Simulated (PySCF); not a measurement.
**Successive ionisation energies of darmstadtium**

Calculated with PySCF 2.14, two-component X2C-1e (Gaussian nucleus, no Breit or QED terms), each ion in its own even-tempered basis; GMP2 freezes the deep shells of the larger ions and drops the highest virtual spinors; eV.

```csv
ion,configuration,GHF (screened spin-orbit),GMP2 (screened spin-orbit),NIST,kind
Ds⁷⁶⁺,[Ar] 3d10 4s2 4p4,6175.2,6176.2,6190 ± 110,theoretical
Ds⁷⁷⁺,[Ar] 3d10 4s2 4p3,6267.3,6268.2,6280 ± 120,theoretical
Ds⁷⁸⁺,[Ar] 3d10 4s2 4p2,7213.4,7214.9,7230 ± 120,theoretical
Ds⁷⁹⁺,[Ar] 3d10 4s2 4p1,7329.0,7329.5,7350 ± 140,theoretical
Ds⁸⁰⁺,[Ar] 3d10 4s2,7596.9,7600.1,7640 ± 150,theoretical
Ds⁸¹⁺,[Ar] 3d10 4s1,7703.7,7705.3,7750 ± 160,theoretical
Ds⁸²⁺,[Ar] 3d10,11731.8,11733.3,11730 ± 170,theoretical
Ds⁸³⁺,[Ar] 3d9,11936.5,11938.0,11930 ± 190,theoretical
Ds⁸⁴⁺,[Ar] 3d8,12152.1,12153.3,12140 ± 200,theoretical
Ds⁸⁵⁺,[Ar] 3d7,12381.9,12382.1,12380 ± 220,theoretical
Ds⁸⁶⁺,[Ar] 3d6,12600.7,12600.6,12600 ± 240,theoretical
Ds⁸⁷⁺,[Ar] 3d5,12812.6,12812.5,12810 ± 250,theoretical
```

Where is the largest relative jump?

From Ds⁸¹⁺ to Ds⁸²⁺: 7705.3 to 11733.3 eV, where the electron removed from [Ar] 3d10 comes from a deeper shell or subshell.
